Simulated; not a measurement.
`B/C=N\BF` + `BN(C)C` → `CN(C)BF` + `BC=NB`  (redistribution)

Calculated with an electronic-structure code (gas phase, PBE0-D4/def2-TZVP geometries, no zero-point term in ΔE). CCSD(T)/CBS adds triple-zeta CCSD(T) − MP2 to the extrapolated MP2 energy (def2 sets, frozen cores). One conformer a species, not always the lowest. Close contacts that the SMILES don't draw, and that count in the energies: N···B 1.97 Å in `B/C=N\BF`.

```json
{"species": "`B/C=N\\BF`", "SCS-MP2/def2-QZVPP energy (Eh)": "-244.45644"}
{"species": "`BN(C)C`", "SCS-MP2/def2-QZVPP energy (Eh)": "-160.34491"}
{"species": "`CN(C)BF`", "SCS-MP2/def2-QZVPP energy (Eh)": "-259.57650"}
{"species": "`BC=NB`", "SCS-MP2/def2-QZVPP energy (Eh)": "-145.23229"}
```

**Question.** Work out ΔE.

**Answer.** ΔE = (-259.57650) + (-145.23229) − (-244.45644) − (-160.34491) = -0.00744 Eh = -0.20 eV. CCSD(T)/CBS gives -0.22 eV.

Largest T1 diagnostic among the species: 0.017.

In def2-TZVPP, CCSD(T) changes the Hartree–Fock value by +0.23 eV (the triples alone add +0.05 eV) and MP2 changes it by +0.32 eV. At CCSD(T), def2-SVP lies −0.03 eV from the extrapolated value and def2-TZVPP +0.01 eV. Leaving LDA and LC-ωPBE aside and taking each functional with its dispersion term where it has one, the values, not all of them listed here, spread over 0.16 eV, from BHLYP-D4 to PBE-QIDH. LDA lies +0.05 eV from PBE without D4.

Wall-clock times of runs on species here (9 to 12 atoms): LC-wPBE/def2-TZVPP single point (2 runs), 2.1 to 2.7 s each on 2 threads; PBE0-D4/def2-TZVP vibrational analysis (4 runs), 86 s to 5 min each on 2 to 4 threads. They ran on various AMD EPYC, Arm Neoverse and Intel Xeon processors (where recorded). Some hosts were shared, so the times are rough. The program was a development build.
